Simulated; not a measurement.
Consider the ligand exchange at the Si–Cl bond: `C=N[Si](O)(F)Cl` + NH₃ → `C=N[Si](N)(O)F` + HCl.

Calculated with an electronic-structure code (gas phase, PBE0-D4/def2-TZVP geometries, no zero-point term in ΔE). CCSD(T)/CBS adds triple-zeta CCSD(T) − MP2 to the extrapolated MP2 energy (def2 sets, frozen cores). This one scheme is used for every species. DFT in def2-TZVPP. One conformer a species, not always the lowest.

```
             level  ΔE (kJ/mol)  difference from CCSD(T)/CBS
           ωB97M-V         32.8                          0.0
            B2PLYP         32.1                         -0.7
               PBE         36.6                          3.8
              PBE0         35.1                          2.3
    MP2/def2-TZVPP         33.4                          0.6
SCS-MP2/def2-TZVPP         31.4                         -1.4
   CCSD/def2-TZVPP         28.2                         -4.6
CCSD(T)/def2-TZVPP         29.5                         -3.3
    MP2/def2-QZVPP         35.2                          2.4
    CCSD/CBS(def2)         31.4                         -1.4
       CCSD(T)/CBS         32.8                            0
```

Largest T1 diagnostic among the species: 0.012.

CCSD(T)/CBS has its own doubt, a few kJ/mol and more with outer-core shells, so smaller differences from it don't rank the levels.

Wall times of runs on species here (2 to 11 atoms): B97M-V/def2-TZVPP single point (3 runs), 0.7 to 8.5 s each; CCSD(T)/def2-TZVPP single point (4 runs), 0.25 s to 4.3 min each. They ran on 2 to 4 threads of AMD EPYC 7R13 or Arm Neoverse V2 (where recorded). Some hosts were shared, and the program was a development build.
